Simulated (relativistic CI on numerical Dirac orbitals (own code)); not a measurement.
One change at a time: Rf⁶²⁺

Base calculation: Dirac-Coulomb-Breit CI, KLI orbitals optimised for each configuration, model QED, unscaled Slater integrals.

CI space (outside the closed core [Ar] 3d10): 4s²4p⁶4d⁶, 4s²4p⁶4d⁵4f, 4s²4p⁵4d⁷, 4s²4p⁵4d⁶4f, 4s4p⁶4d⁷, 4s4p⁶4d⁶4f, 4s²4p⁶4d⁵5s, 4s²4p⁶4d⁴4f5s, 4s²4p⁶4d⁵5d, 4s²4p⁶4d⁵6s, 4s4p⁶4d⁶5s, 4p⁶4d⁸, 4p⁵4d⁹, 4p⁵4d⁸4f, 4s²4p⁶4d⁴5s², 4s²4p⁶4d³4f5s², 4s²4p⁵4d⁴4f5s², 4s4p⁶4d⁴4f5s². Double excitations out of closed p, d and f shells are left out; levels of such configurations are missing from the list, as are those of other unlisted configurations, and high levels can miss mixing partners.

Variants: (1) QED terms removed. Shifts of the energy above 4s²4p⁶4d⁶ ³F4, in eV, for the lowest level and the first level of each name with at least 55 % of one term (blank where a level changes its place among those of its configuration and J or its character, or is not in the variant):

| Level | Base | Δ(1) |
| --- | --- | --- |
| 4s²4p⁶4d⁶ ³F4 | 0.000 | 0.000 |
| 4s²4p⁶4d⁶ ³P0 | 19.947 | -0.003 |
| 4s²4p⁶4d⁶ ³G5 | 107.165 | -0.211 |
| 4s²4p⁶4d⁶ ³H6 | 107.199 | -0.211 |
| 4s²4p⁶4d⁶ ³P1 | 123.246 | -0.211 |
| 4s²4p⁶4d⁶ ³F3 | 124.078 | -0.211 |
| 4s²4p⁶4d⁶ ⁵D2 | 206.990 | -0.424 |
| 4s²4p⁶4d⁶ ⁵D0 | 208.916 | -0.424 |
| 4s²4p⁶4d⁶ ³H5 | 213.658 | -0.424 |
| 4s²4p⁶4d⁶ ¹I6 | 215.851 | -0.424 |
| 4s²4p⁶4d⁶ ¹S0 | 257.259 | -0.422 |
| 4s²4p⁵4d⁷ ³P°0 | 397.477 | +0.961 |

At this charge energies of transitions that change n are usually good to better than 1 %, and those within a shell (Δn = 0) to a few per cent.

Ionisation energy from the two ground configurations alone: base 4202.82 eV. The NIST ASD value (theoretical) is 4203 eV.

LS names give the leading component of a level, which can be under half, so a name can repeat, a term be missing and a line seem to break the LS rules.

Time and hardware: of two timed runs behind this, the shorter took 6.8 s of wall time and the longer 8.7 s, on one thread of Intel Xeon 6975P-C (Granite Rapids). The hosts were shared with other jobs.
